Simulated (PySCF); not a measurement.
Molecule: SMILES CC(=O)C[O][GeH3], C₃H₈GeO₂.

Numbering as in the mapped SMILES `[CH3:1][C:2](=[O:3])[CH2:4][O:5][GeH3:6]`; H(Xn) means a hydrogen on atom n.

Geometry PBE0-D3(BJ)/def2-SVP throughout; GIAO in PySCF, gas phase, one conformer, non-relativistic; equivalent atoms averaged; basis pcSseg-1.

Question: How do the absolute shieldings σ depend on the functional? (ppm; last column core-seconds on shared hosts with different chips, so compare them loosely)

Answer: 
| functional | kind | C2 | C4 | C1 | O3 | O5 | Ge6 | H(Ge6) | H(C4) | H(C1) | core-s |
| --- | --- | --- | --- | --- | --- | --- | --- | --- | --- | --- | --- |
| HF | Hartree–Fock | -25.9 | 127.2 | 167.0 | -281.8 | 377.4 | 1591.1 | 26.95 | 27.76 | 29.62 | 10 |
| LDA | LDA | -41.5 | 104.2 | 154.8 | -299.1 | 335.7 | 1291.5 | 24.97 | 26.05 | 28.76 | 22 |
| PBE | GGA | -34.4 | 106.2 | 154.6 | -283.2 | 328.0 | 1340.1 | 25.69 | 26.53 | 29.15 | 28 |
| BLYP | GGA | -40.4 | 100.8 | 149.8 | -288.3 | 321.5 | 1328.4 | 25.93 | 26.69 | 29.34 | 27 |
| BP86 | GGA | -34.6 | 105.8 | 153.9 | -280.1 | 328.2 | 1331.7 | 25.71 | 26.61 | 29.21 | 26 |
| OPBE | GGA | -20.5 | 114.7 | 160.3 | -258.3 | 329.1 | 1366.2 | 25.88 | 26.64 | 29.16 | 25 |
| KT2 | GGA | -18.9 | 112.0 | 159.2 | -244.0 | 329.7 | 1398.4 | 25.73 | 26.64 | 29.19 | 26 |
| KT3 | GGA | -17.9 | 112.4 | 158.4 | -240.7 | 324.1 | 1407.4 | 26.15 | 26.81 | 29.33 | 26 |
| B97-D | GGA | -29.7 | 107.1 | 154.0 | -261.3 | 324.7 | 1347.3 | 25.98 | 26.79 | 29.36 | 26 |
| B3LYP | global hybrid | -38.3 | 106.5 | 153.7 | -295.9 | 337.4 | 1379.6 | 26.12 | 26.91 | 29.35 | 18 |
| PBE0 | global hybrid | -32.1 | 112.8 | 159.0 | -292.4 | 346.1 | 1404.8 | 25.98 | 26.85 | 29.21 | 18 |
| mPW1PW91 | global hybrid | -33.1 | 112.0 | 157.9 | -292.6 | 344.8 | 1398.7 | 26.06 | 26.92 | 29.26 | 18 |
| WP04 | global hybrid | -46.5 | 99.6 | 145.7 | -281.0 | 319.6 | 1375.8 | 26.91 | 27.29 | 29.51 | 36 |
| B97-2 | global hybrid | -28.7 | 113.0 | 158.5 | -276.2 | 341.0 | 1401.7 | 26.15 | 26.97 | 29.33 | 35 |
| BHandHLYP | global hybrid | -34.8 | 114.3 | 158.9 | -298.2 | 355.6 | 1459.5 | 26.42 | 27.21 | 29.40 | 37 |
| CAM-B3LYP | range-separated hybrid | -38.3 | 110.1 | 156.7 | -298.6 | 350.7 | 1395.1 | 26.11 | 26.94 | 29.29 | 52 |
| wB97X-D | range-separated hybrid | -33.5 | 112.9 | 158.3 | -290.9 | 350.4 | 1404.9 | 26.18 | 27.03 | 29.33 | 49 |
| LC-wPBE | range-separated hybrid | -33.3 | 117.4 | 162.0 | -289.8 | 363.1 | 1405.6 | 26.20 | 27.05 | 29.27 | 58 |

Question: Which nucleus moves most, in ppm?

Answer: Ge6 (germanium bonded to O, 3 H): from 1291.5 ppm with LDA to 1591.1 ppm with HF. The smallest spread is 0.86 ppm, at H(C1). Proton shifts span only some 12 ppm, so a few tenths of a ppm matter as much there as several ppm in carbon.

Relativistic effects, spin–orbit coupling among them, are left out; they matter for Ge and for the light atoms bonded to it.
